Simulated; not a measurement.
Reaction (redistribution): `Cl[SiH2]I` + `[AlH2][SiH2]C[SiH3]` → `[SiH3]C[SiH2]I` + `[AlH2][SiH2]Cl`

Calculated with an electronic-structure code (gas phase, PBE0-D4/def2-TZVP geometries, no zero-point term in ΔE). CBS: MP2 limit from def2 TZ/QZ plus the TZ coupled-cluster correction, frozen cores. Functionals use def2-TZVPP. B3LYP here is the variant with VWN-RPA as its local correlation; programs differ in this. def2 core potentials past Kr. For I outer-core shells are correlated without core-valence functions, which leaves a few kJ/mol of doubt a bond. Each species was taken in one conformer, which may not be the lowest.

`Cl[SiH2]I`:

Z-matrix (Å, degrees):
```
Si
Cl 1 2.044
I 1 2.427 2 110.8
H 1 1.477 2 108.4 3 -118.9
H 1 1.477 2 108.4 3 118.9
```

`[AlH2][SiH2]C[SiH3]`:

Z-matrix (Å, degrees):
```
Si
C 1 1.909
Al 1 2.466 2 98.7
H 1 1.492 2 110.0 3 123.7
H 1 1.492 2 107.5 3 -120.2
Si 2 1.853 1 104.2 3 37.4
H 2 1.092 1 114.0 3 160.6
H 2 1.095 1 108.7 3 -78.5
H 3 1.589 1 123.3 2 -115.1
H 3 1.593 1 116.3 2 72.0
H 6 1.486 2 117.4 1 -164.7
H 6 1.531 2 107.2 1 -48.7
H 6 1.483 2 112.6 1 65.8
```

`[SiH3]C[SiH2]I`:

Z-matrix (Å, degrees):
```
Si
C 1 1.878
H 1 1.487 2 110.1
H 1 1.486 2 110.4 3 120.2
H 1 1.487 2 110.1 3 -119.6
Si 2 1.859 1 113.8 3 59.8
H 2 1.095 1 109.0 3 -178.6
H 2 1.095 1 109.0 3 -61.8
I 6 2.450 2 110.7 1 -179.9
H 6 1.483 2 111.2 1 -61.2
H 6 1.483 2 111.2 1 61.3
```

`[AlH2][SiH2]Cl`:

Z-matrix (Å, degrees):
```
Si
Cl 1 2.088
Al 1 2.457 2 101.6
H 1 1.488 2 106.6 3 -122.7
H 1 1.488 2 106.6 3 122.7
H 3 1.586 1 119.6 2 87.5
H 3 1.586 1 119.7 2 -88.0
```

| level | ΔE (kJ/mol) | difference from CCSD(T)/CBS |
| --- | --- | --- |
| PBE-D4 | 12.1 | 10.7 |
| r2SCAN-D4 | 8.8 | 7.4 |
| PBE0-D4 | 9.1 | 7.7 |
| B3LYP-D4 | -0.2 | -1.6 |
| ωB97X-V | 1.3 | -0.1 |
| ωB97M-V | 4.9 | 3.5 |
| B2PLYP | -4.2 | -5.6 |
| PBE | 7.7 | 6.3 |
| B3LYP | -7.4 | -8.8 |
| HF/def2-TZVPP | -24.5 | -25.9 |
| MP2/def2-TZVPP | 1.4 | 0.0 |
| CCSD/def2-TZVPP | -3.2 | -4.6 |
| HF/def2-QZVPP | -24.5 | -25.9 |
| SCS-MP2/def2-QZVPP | -3.8 | -5.2 |
| HF/CBS(def2) | -24.5 | -25.9 |
| MP2/CBS(def2) | 1.9 | 0.5 |
| CCSD(T)/CBS | 1.4 | 0 |

Largest T1 diagnostic among the species: 0.012.

The D4 term adds +7.2 kJ/mol with B3LYP and +3.6 kJ/mol with PBE0; it sums over pairs of atoms, weighted by their polarisabilities, and B3LYP, whose exchange is more repulsive, gets the larger term. In def2-TZVPP, CCSD(T) changes the Hartree–Fock value by +25.4 kJ/mol (the triples alone add +4.1 kJ/mol) and MP2 changes it by +25.9 kJ/mol.

CCSD(T)/CBS has its own doubt, a few kJ/mol and more with outer-core shells, so smaller differences from it don't rank the levels.

Wall-clock times of runs on species here (5 to 13 atoms): PBE-D4/def2-TZVPP single point (4 runs), 1.3 to 3.3 s each on 2 to 4 threads; B3LYP-D4/def2-TZVPP single point (4 runs), 2.1 to 6.5 s each on 2 to 4 threads; B97M-V/def2-TZVPP single point (2 runs), 3.5 to 8.5 s each on 2 threads; wB97M-V/def2-TZVPP single point (4 runs), 4.6 to 16 s each on 2 to 4 threads; PBE0-D4/def2-TZVP relaxation (4 runs), 9.5 to 58 s each on 2 to 4 threads; CCSD(T)/def2-TZVPP single point (4 runs), 8.5 s to 4.3 min each on 2 to 4 threads. The processor was Arm Neoverse V1 (where recorded). Some hosts were shared, so the times are rough. The program was a development build.
